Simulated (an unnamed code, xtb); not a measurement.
One start relaxed at several levels (xtb for GFN2-xTB, else the unnamed code in def2-TZVP; the unnamed code runs restricted): ClH5O2Si2 (intended: SMILES O[Si@H](Cl)O[SiH3]), positions of O1 and Si2 exchanged.

```xyz
10

O     -0.0603     0.6925    -0.7230
Si    -1.1034     1.5514    -1.7810
Cl     1.6943     0.1930    -1.7568
O     -0.8573    -0.7402    -0.1941
Si    -0.0095    -1.2848     1.2016
H     -0.6147     2.3870    -1.9897
H      0.2717     1.5698     0.4135
H     -0.6295    -2.5274     1.6841
H     -0.0891    -0.2780     2.2723
H      1.3978    -1.5635     0.8728
```
Charge 0, spin multiplicity 1.

Bonds are judged by distance (1.2 times the sum of covalent radii, 1.32 for bridging hydrogen, 1.5 where pieces are held stiffly; atoms across a flat four-ring of two O, N, S or halogen bridges, and doubly bridged s-block atoms, are not joined).

```json
[
 {"level": "GFN2-xTB", "first stationary point": "minimum of the loosely bound pieces", "lowering from it (kcal/mol)": "0.0", "final structure": "complex of H4OSi + ClHOSi (closest contact O···H 1.9 Å), O=[SiH]Cl.O[SiH3]", "point group": "C1", "Cl–Si bonds (Å)": "1.983", "O–O bonds (Å)": "-", "O–Si bonds (Å)": "1.508 to 1.610", "lowest mode (cm⁻¹)": "21", "rough cost (core-s, shared machine)": "-"},
 {"level": "PBE", "first stationary point": "minimum", "lowering from it (kcal/mol)": "0.0", "final structure": "same bonds, stereoisomer O[Si@@H](Cl)O[SiH3]", "point group": "C1", "Cl–Si bonds (Å)": "2.056", "O–O bonds (Å)": "-", "O–Si bonds (Å)": "1.635 to 1.663", "lowest mode (cm⁻¹)": "22", "rough cost (core-s, shared machine)": "500"},
 {"level": "PBE0", "first stationary point": "minimum", "lowering from it (kcal/mol)": "0.0", "final structure": "lost O–H, Si–O, Si–H; formed O–O, O–H, Si–H (bonds: 1 Cl–Si, 1 H–O, 4 H–Si, 1 O–O, 2 O–Si)", "point group": "C1", "Cl–Si bonds (Å)": "2.120", "O–O bonds (Å)": "1.442", "O–Si bonds (Å)": "1.701 to 2.089", "lowest mode (cm⁻¹)": "35", "rough cost (core-s, shared machine)": "500"}
]
```

GFN2-xTB: Another start of this set ends 32.9 kcal/mol lower at this level (the intended structure, SMILES O[Si@H](Cl)O[SiH3]; C1).
GFN2-xTB: Distances between the pieces and their soft modes are only loosely converged.
PBE: Another start of this set ends 1.22 kcal/mol lower at this level (same bonds; that end against this one: another conformation, O–Si–O–Si torsions 131° against 83°; C1).
PBE0: Another start of this set ends 171.0 kcal/mol lower at this level (the intended structure, SMILES O[Si@H](Cl)O[SiH3]; C1).
